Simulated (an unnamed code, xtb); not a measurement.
# Ligand exchange: ICl + SiH3Cl → SiH3I + Cl2

Species: ICl (iodine monochloride), singlet; SiH3Cl `[SiH3]Cl`, singlet; SiH3I `[SiH3]I`, singlet; Cl2 (chlorine), singlet. The partners trade Cl for SiH3: I–Cl and Cl–SiH3 bonds give way to I–SiH3 and Cl–Cl.

Shapes, held fixed at every level: PBE0-D4/def2-TZVP. Programs: unnamed code, xtb 6.7.1. The zero-point and thermal change to 298 K, harmonic and unscaled (PBE0-D4/def2-TZVP), is -1.0 kJ/mol.

```tsv
level	kind	ΔH(298 K) (kJ/mol)	less CCSD(T)/def2-TZVPP	core time (sum over the molecules)
GFN0-xTB	semi-empirical	+64.3	-41.3	–
B3LYP-D4/def2-TZVPP	global hybrid	+108.9	+3.3	11 s
r2SCAN0-D4/def2-TZVPP	global hybrid	+106.4	+0.8	16 s
wB97M-V/def2-TZVPP	range-separated hybrid	+107.4	+1.8	33 s
wB97X-V/def2-TZVPP	range-separated hybrid	+107.9	+2.3	24 s
MP2/def2-SVP	perturbation theory	+108.0	+2.4	–
CCSD/def2-SVP	coupled cluster or CI	+106.4	+0.8	–
CCSD(T)/def2-TZVPP	coupled cluster or CI	+105.6	0.0	40 s
```

The highest level, CCSD(T)/def2-TZVPP, gives ΔH(298 K) = +105.6 kJ/mol; the levels span +64.3 to +108.9. The column of differences is taken from that level and isn't an error. No measured value is set beside it here. For atoms past krypton def2 sets carry core potentials with scalar relativity. Correlated rows may include outer-core shells of I, which these sets cover unevenly. Core time is wall time times threads, on shared x86 and Arm servers, and rough.

Time and hardware: 44 timed runs behind this, on 1 to 2 threads of various AMD EPYC, Arm Neoverse and Intel Xeon processors (where recorded). For example: PBE0-D4/def2-TZVP vibrational analysis in the unnamed code (4 runs, 2 to 5 atoms), 4.2 to 46 s each on 2 threads. Some hosts were shared, and the unnamed code was a development build.
